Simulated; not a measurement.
Results of a calculation; reference values are marked as such.
Valence configurations of Cm3+ (all share [Rn]). Code: a radial shooting solver on a logarithmic mesh with Libxc functionals. Model: Dirac Kohn-Sham, PBE, spin-unpolarised, spherical densities, point nucleus; open shells fill j = l - 1/2 first. Energies are relative to 5f7; eigenvalues in eV.

valence          E (eV)  e(5f5/2)  e(5f7/2)  e(6d3/2)  e(7p1/2)  e(7s1/2)
5f7               0.000   -30.914   -29.502         -         -         -
5f6 7p1          13.548   -37.935         -         -   -20.384         -
5f5 7s1 7p1      28.166   -44.532         -         -   -21.858   -27.510
5f5 6d1 7s1      20.218   -41.426         -   -28.060         -   -25.964
5f4 7s1 7p2      53.770   -52.261         -         -   -23.665   -29.730
5f5 7p2          33.828   -45.390         -         -   -22.308         -
5f6 6d1           7.111   -34.935         -   -25.091         -         -
5f6 7s1           8.287   -37.043         -         -         -   -25.138
5f4 6d1 7s1 7p1  43.999   -49.101         -   -31.749   -22.397   -28.261
5f4 6d2 7s1      35.070   -45.930         -   -29.568         -   -26.722

NIST lists [Rn] 5f7 as the ground configuration; this level of theory agrees among the configurations tried. The energies are those of spherical spin-averaged densities, not of single terms.

Run times: 10 timed runs behind this needed 0.2 to 0.23 s of wall time each (median 0.21 s), on one thread (processor not recorded).
